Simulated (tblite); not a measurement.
Parent: `[CH2:1]=[CH:2][CH2:3][P:4]([CH3:5])[C:6](=[CH2:7])[CH3:8]` with C1–C2–C3–P4 98°, C2–C3–P4–C5 65°, C3–P4–C6–C7 -120°, C7H13P.

Computed geometry: GFN2-xTB, gas phase. One conformer each, not checked by frequencies here.

| coordinate of the parent | value |
| --- | --- |
| C1=C2 | 1.321 Å |
| C2–C3 | 1.487 Å |
| C3–P4 | 1.885 Å |
| P4–C5 | 1.850 Å |
| P4–C6 | 1.838 Å |
| C6=C7 | 1.326 Å |
| C6–C8 | 1.500 Å |
| C1–C2–C3 | 124.1° |
| C2–C3–P4 | 110.9° |
| C3–P4–C5 | 98.1° |
| C3–P4–C6 | 96.9° |
| C5–P4–C6 | 101.4° |
| P4–C6–C7 | 124.1° |
| P4–C6–C8 | 113.7° |
| C7–C6–C8 | 122.0° |

**Question.** How does the shared frame change in `[CH2:1]=[CH:2][CH2:3][P@:4]([CH3:5])(=[O:6])[C:7](=[CH2:8])[CH3:9]` with C1–C2–C3–P4 92°, C2–C3–P4–C5 62°, C3–P4–C7–C8 128°, C7H13OP? Atoms pair as C1 = C1, C2 = C2, C3 = C3, P4 = P4, C5 = C5, C6 = C7, C7 = C8, C8 = C9 (parent first).

**Answer.** 
```tsv
parent	relative	value in the relative	change
C1=C2	C1=C2	1.321 Å	0.000
C2–C3	C2–C3	1.489 Å	+0.002
C3–P4	C3–P4	1.855 Å	-0.030
P4–C5	P4–C5	1.837 Å	-0.013
P4–C6	P4–C7	1.828 Å	-0.010
C6=C7	C7=C8	1.324 Å	-0.002
C6–C8	C7–C9	1.494 Å	-0.006
C1–C2–C3	C1–C2–C3	123.8°	-0.3
C2–C3–P4	C2–C3–P4	107.2°	-3.7
C3–P4–C5	C3–P4–C5	105.2°	+7.1
C3–P4–C6	C3–P4–C7	105.1°	+8.2
C5–P4–C6	C5–P4–C7	105.7°	+4.3
P4–C6–C7	P4–C7–C8	116.1°	-8.0
P4–C6–C8	P4–C7–C9	119.4°	+5.7
C7–C6–C8	C8–C7–C9	124.6°	+2.6
```

Of the parent's bonds, C3–P4 changes most (-0.030 Å). Bonds of the relative outside the shared frame: P4=O6 1.465 Å. Point group C1 → C1.

**Question.** How does the shared frame change in `[CH2:1]=[CH:2][CH2:3][P+:4]([CH3:5])([CH3:6])[C:7](=[CH2:8])[CH3:9]` (charge +1) with C1–C2–C3–P4 -100°, C2–C3–P4–C5 -54°, C3–P4–C7–C8 105°, [C8H16P]+? Atoms pair as C1 = C1, C2 = C2, C3 = C3, P4 = P4, C5 = C5, C6 = C7, C7 = C8, C8 = C9 (parent first).

**Answer.** 
| parent | relative | value in the relative | change |
| --- | --- | --- | --- |
| C1=C2 | C1=C2 | 1.321 Å | 0.000 |
| C2–C3 | C2–C3 | 1.501 Å | +0.014 |
| C3–P4 | C3–P4 | 1.831 Å | -0.054 |
| P4–C5 | P4–C5 | 1.808 Å | -0.042 |
| P4–C6 | P4–C7 | 1.813 Å | -0.025 |
| C6=C7 | C7=C8 | 1.327 Å | +0.001 |
| C6–C8 | C7–C9 | 1.496 Å | -0.004 |
| C1–C2–C3 | C1–C2–C3 | 123.6° | -0.5 |
| C2–C3–P4 | C2–C3–P4 | 109.7° | -1.2 |
| C3–P4–C5 | C3–P4–C5 | 109.0° | +10.9 |
| C3–P4–C6 | C3–P4–C7 | 109.7° | +12.8 |
| C5–P4–C6 | C5–P4–C7 | 111.7° | +10.3 |
| P4–C6–C7 | P4–C7–C8 | 120.3° | -3.8 |
| P4–C6–C8 | P4–C7–C9 | 114.8° | +1.1 |
| C7–C6–C8 | C8–C7–C9 | 124.9° | +2.9 |

Of the parent's bonds, C3–P4 changes most (-0.054 Å). Bonds of the relative outside the shared frame: P4–C6 1.809 Å. Point group C1 → C1.

Time and hardware: two of the runs behind this (GFN2-xTB geometry optimisation; inputs of 21 to 22 atoms) took 1.3 s of wall time each, on one thread of Arm Neoverse V1 or Arm Neoverse V2. The hosts were shared, so the times are rough.
